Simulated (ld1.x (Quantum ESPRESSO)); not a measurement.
## Transferability test, PAW potential for lutetium (Lu)

ld1.x (Quantum ESPRESSO) 7.5 input, shortened:

```
&input
   title='Lu', zed=71., rel=1, dft='PBE', iswitch=3,
   config='[Xe] 4f14 5d1 6s2 6p0'
 /
 &inputp
   pseudotype=3, lpaw=.true., tm=.true., lloc=-2, rcloc=1.60,
   nlcc=.true., new_core_ps=.true., rcore=0.60,
   which_augfun='PSQ', rmatch_augfun=0.90
 /
8
5S  1  0   2.00   0.00  1.65  2.15  0.0
6S  2  0   2.00   0.00  1.65  2.15  0.0
5P  2  1   6.00   0.00  2.05  2.45  0.0
6P  3  1   0.00   0.00  2.05  2.45  0.0
5D  3  2   1.00   0.00  1.85  2.05  0.0
5D  3  2   0.00   0.80  1.85  2.05  0.0
4F  4  3  14.00   0.00  1.05  1.25  0.0
4F  4  3   0.00   2.40  1.05  1.25  0.0
 &test
   configts(1)='4f14 5s2 5p6 5d1 6s2 6p0'
 /
```

Energies are relative to the spin-unpolarised reference configuration 4f14 5s2 5p6 5d1 6s2 6p0; without spin polarisation the order of configurations can differ from experiment. Not all tests gave a result: test run stopped at test 7 of 7 (negative rho). The frozen-core shift is the all-electron ΔE with the core orbitals held at their reference shape minus the fully relaxed ΔE.

Its overlap operator is not positive definite in a basis up to 400 Ry (lowest eigenvalue p -0.22), so the file is unfit for use: the generalised eigenproblem breaks down once the basis is large enough, and its test numbers describe a broken file.

```csv
valence configuration,charge,ΔE all-electron (eV),error AE − PS (meV),frozen-core shift (meV)
4f14 5s2 5p6 5d1 6s1 6p0,+1,7.365,-2.5,+2.7
4f14 5s2 5p6 5d1 6s0 6p0,+2,20.644,-7.5,+7.3
4f14 5s2 5p6 5d0 6s0 6p0,+3,40.601,-3.1,+12
4f14 5s1 5p6 5d1 6s2 6p0,+1,67.064,+234,+53
4f14 5s2 5p6 5d1 6s1 6p1,0,3.419,-0.9,+1.0
4f14 5s2 5p6 5d0 6s2 6p0,+1,5.255,+4.2,+0.1
```

The ghost test of this file was not conclusive.

Time and hardware: the calculation behind this took 4 s on one thread (processor not recorded).
